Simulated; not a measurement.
Values are calculated unless marked as measured or tabulated.
Ionisation ladder of mendelevium, from Md XXIII to Md XLIV. Each ion is in the ground configuration listed by NIST, and IE = E(next ion) - E(this ion). Code: a radial shooting solver on a logarithmic mesh with Libxc functionals. Model: Dirac Kohn-Sham, exchange-only PBE, spin-unpolarised, spherical densities, finite nucleus; open shells fill j = l - 1/2 first; Fermi nuclear charge, rms radius 5.89 fm (estimated from 0.836 A^(1/3) + 0.57 fm).

species              configuration  E (hartree)  IE, Delta-SCF (eV)  -e(HOMO) (eV)   HOMO  IE, NIST (eV)    kind  error (eV)
Md XXIII        [Xe] 4f14 5d10 6s1  -35642.7709              490.45         478.85  6s1/2            486  theory        +4.4
Md XXIV             [Xe] 4f14 5d10  -35624.7472              656.91         640.34  5d5/2            659  theory        -2.1
Md XXV               [Xe] 4f14 5d9  -35600.6062              690.31         673.55  5d5/2            690  theory        +0.3
Md XXVI              [Xe] 4f14 5d8  -35575.2377              724.10         707.14  5d5/2            723  theory        +1.1
Md XXVII             [Xe] 4f14 5d7  -35548.6275              758.27         741.12  5d5/2            760  theory        -1.7
Md XXVIII            [Xe] 4f14 5d6  -35520.7618              792.80         775.47  5d5/2            794  theory        -1.2
Md XXIX              [Xe] 4f14 5d5  -35491.6269              827.70         810.19  5d5/2            828  theory        -0.3
Md XXX               [Xe] 4f14 5d4  -35461.2096              884.44         866.33  5d3/2            885  theory        -0.6
Md XXXI              [Xe] 4f14 5d3  -35428.7069              920.90         902.61  5d3/2            920  theory        +0.9
Md XXXII             [Xe] 4f14 5d2  -35394.8644              957.70         939.25  5d3/2            958  theory        -0.3
Md XXXIII            [Xe] 4f14 5d1  -35359.6695              994.84         976.22  5d3/2            994  theory        +0.8
Md XXXIV                 [Xe] 4f14  -35323.1098              1163.4         1144.1  5p3/2           1160  theory        +3.4
Md XXXV     [Kr] 4d10 4f14 5s2 5p5  -35280.3550              1202.3         1182.8  5p3/2           1210  theory        -7.7
Md XXXVI    [Kr] 4d10 4f14 5s2 5p4  -35236.1716              1241.4         1221.8  5p3/2           1250  theory        -8.6
Md XXXVII   [Kr] 4d10 4f14 5s2 5p3  -35190.5509              1280.8         1261.0  5p3/2           1290  theory        -9.2
Md XXXVIII  [Kr] 4d10 4f14 5s2 5p2  -35143.4839              1458.3         1436.4  5p1/2           1430  theory       +28.3
Md XXXIX    [Kr] 4d10 4f14 5s2 5p1  -35089.8918              1502.3         1480.3  5p1/2           1480  theory       +22.3
Md XL           [Kr] 4d10 4f14 5s2  -35034.6834              1632.8         1610.3  5s1/2           1620  theory       +12.8
Md XLI          [Kr] 4d10 4f14 5s1  -34974.6792              1677.9         1655.3  5s1/2           1660  theory       +17.9
Md XLII             [Kr] 4d10 4f14  -34913.0173              1990.2         1952.4  4f7/2           1840  theory      +150.2
Md XLIII            [Kr] 4d10 4f13  -34839.8777              2066.7         2028.3  4f7/2           1930  theory      +136.7
Md XLIV             [Kr] 4d10 4f12  -34763.9288              2144.2         2105.2  4f7/2           2020  theory      +124.2

Reference values: NIST Atomic Spectra Database (exp. = measured, semi-emp. = semi-empirical, theory = theoretical value adopted there). The ionisation energy per charge of the ion left behind rises most, in proportion, at Md XXIV ([Xe] 4f14 5d10), from 21.324 to 27.371 eV. Spin polarisation and multiplet splitting are left out, so open shells lie too high by an amount that depends on their filling.

Beside tabulated values, note that spin-unpolarised runs miss the spin-polarisation part of the exchange energy of open shells.

Run times: 23 timed runs behind this needed 0.15 to 0.21 s of wall time each (median 0.18 s), on one thread (processor not recorded).
